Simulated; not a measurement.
Reactions of H6N2OSi, SMILES `N[SiH](N)O`.

Calculated with an electronic-structure code (gas phase, PBE0-D4/def2-TZVP geometries, no zero-point term in ΔE). CCSD(T)/CBS adds triple-zeta CCSD(T) − MP2 to the extrapolated MP2 energy (def2 sets, frozen cores). This one scheme is used for every species. def2 core potentials past Kr. For Br, Ge, In outer-core shells are correlated without core-valence functions, which leaves a few kJ/mol of doubt a bond. Scalar relativity is left out up to krypton. One conformer a species, not always the lowest. Close contacts that the SMILES don't draw, and that count in the energies: In···N 2.39 Å in `N[SiH2][NH][InH2]`.

```csv
reaction,CCSD(T)/CBS(def2) (kJ/mol)
`N[SiH](N)O` + HCl → `N[SiH](O)Cl` + NH₃,-43
`N[SiH](N)O` + `SC1CCCC1` → `N[SiH](O)S` + `NC1CCCC1`,30
`N[SiH](N)O` + `CCO[SiH2]N` → `N[SiH2]O[SiH](N)O` + `CCN`,-74
`N[SiH](N)O` + `N[SiH2][NH][InH2]` → `N[SiH2]N[SiH](N)O` + `[NH2][InH2]`,21
`N[SiH](N)O` + `[NH2][GeH2][F]` → `N[Si](N)(O)F` + `[NH2][GeH3]`,?
`N[SiH](N)O` + `C[O][Zn][O][SiH3]` → `CO[SiH](N)O` + `[NH2][Zn][O][SiH3]`,?
`N[SiH](N)O` + `Cl[SiH2][GeH3]` → `N[SiH](N)Cl` + `O[SiH2][GeH3]`,12
`N[SiH](N)O` + `FC[SiH2]CBr` → `N[SiH](O)CBr` + `N[SiH2]CF`,?
`N[SiH](N)O` + `B[SiH2][SiH3]` → `N[SiH](O)[SiH2][SiH3]` + `BN`,-85
`N[SiH](N)O` + `N[SiH2]O[SiH2][SiH3]` → `N[SiH2]O[SiH](N)O` + `N[SiH2][SiH3]`,-4
```

Q: Fill in the missing values. (Estimate.)

A: Computed: `N[SiH](N)O` + `[NH2][GeH2][F]` → `N[Si](N)(O)F` + `[NH2][GeH3]`: -87.0 kJ/mol; `N[SiH](N)O` + `C[O][Zn][O][SiH3]` → `CO[SiH](N)O` + `[NH2][Zn][O][SiH3]`: -35.1 kJ/mol; `N[SiH](N)O` + `FC[SiH2]CBr` → `N[SiH](O)CBr` + `N[SiH2]CF`: +21.9 kJ/mol.

Largest T1 diagnostic: 0.016, for `C[O][Zn][O][SiH3]`.

Wall times of runs on species here (2 to 17 atoms): PBE0-D4/def2-TZVP relaxation (30 runs), 0.65 s to 2.1 min each on 2 to 4 threads, plus one NVIDIA H100 GPU for 9 of the runs; PBE0-D4/def2-TZVP vibrational analysis (21 runs), 1.5 s to 4.5 min each on 2 to 4 threads, plus one NVIDIA H100 GPU for 2 of the runs. They ran on various AMD EPYC and Arm Neoverse processors (where recorded). Some hosts and some GPUs were shared with other jobs. The program was a development build.
